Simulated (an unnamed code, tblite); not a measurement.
Removing and adding an electron: CdMe(vinyl) (C3H6Cd). Total charge 0; singlet. Geometry: PBE-D4/def2-SVP. The unnamed code, gas phase; energy differences of separate SCF runs; the oxidised species was run as a doublet alone; the reduced species was run as a doublet alone.

Cartesian coordinates in Å:
```
Cd 0.152 -0.537 -0.005
C 0.600 -2.144 1.302
H -0.253 -2.348 1.980
H 1.489 -1.909 1.922
H 0.813 -3.067 0.726
C -0.296 1.074 -1.291
C -0.649 2.307 -0.870
H -0.245 0.920 -2.387
H -0.733 2.576 0.199
H -0.878 3.128 -1.577
```

In the def2 sets Cd takes a core potential; there is no spin–orbit coupling. The xTB rows come from tblite. HOMO above LUMO, or a gap near zero within one spin, warns that the state may not be the lowest or that an electron is smeared out.

```
             level  −HOMO (eV)  vertical IE (eV)  −LUMO (eV)  vertical EA (eV)  HOMO–LUMO gap (eV)  IE − EA (eV)                       remarks
          GFN1-xTB        9.86             12.63        6.20              3.26                3.67          9.37                             –
          GFN2-xTB        8.90             11.95        5.30              1.82                3.60         10.12                             –
  PBE-D4/def2-TZVP        5.90              8.72        1.40                 –                4.50             –                             –
PBE0-D4/def2-TZVPD        7.01                 –        0.59             -0.83                6.42             –  HOMO above zero (-1 doublet)
```

(1) Estimate the rows for PBE-D4/def2-TZVPD, r2SCAN-D4/def2-TZVP, r2SCAN-D4/def2-TZVPD, PBE0-D4/def2-TZVP.

Results:

(1) 
```
               level  −HOMO (eV)  vertical IE (eV)  −LUMO (eV)  vertical EA (eV)  HOMO–LUMO gap (eV)  IE − EA (eV)                                                                   remarks
   PBE-D4/def2-TZVPD        5.91                 –        1.43             -0.72                4.48             –  HOMO above zero (-1 doublet), gap within one spin near zero (-1 doublet)
 r2SCAN-D4/def2-TZVP        6.09              8.71        1.17                 –                4.92             –                                                                         –
r2SCAN-D4/def2-TZVPD        6.10                 –        1.19             -0.73                4.91             –                                              HOMO above zero (-1 doublet)
   PBE0-D4/def2-TZVP        7.00              8.88        0.56                 –                6.43             –                                                                         –
```

   A HOMO above zero means that the electron is unbound at that level or that self-interaction error raises the level; the energy of removing that electron tells which. Raw xTB energy differences between charge states are shifted by several eV; the methods need an empirical correction for them. A negative affinity means that the extra electron isn't bound; its size then hangs on the basis.

Wall times with 10 atoms in the input: PBE-D4/def2-TZVP single point in the unnamed code (2 runs), 1.2 to 2.9 s each on 4 threads; PBE0-D4/def2-TZVP single point in the unnamed code (2 runs), 1.6 to 3.9 s each on 4 threads; r2SCAN-D4/def2-TZVP single point in the unnamed code (2 runs), 3 to 7 s each on 4 threads; PBE-D4/def2-TZVPD single point in the unnamed code (2 runs), 1.7 to 8.5 s each on 4 threads; PBE0-D4/def2-TZVPD single point in the unnamed code (2 runs), 1.9 to 12 s each on 4 threads; r2SCAN-D4/def2-TZVPD single point in the unnamed code (2 runs), 3.6 to 18 s each on 4 threads. They ran on Arm Neoverse V1. The hosts were shared, so the times are rough. The unnamed code was a development build.
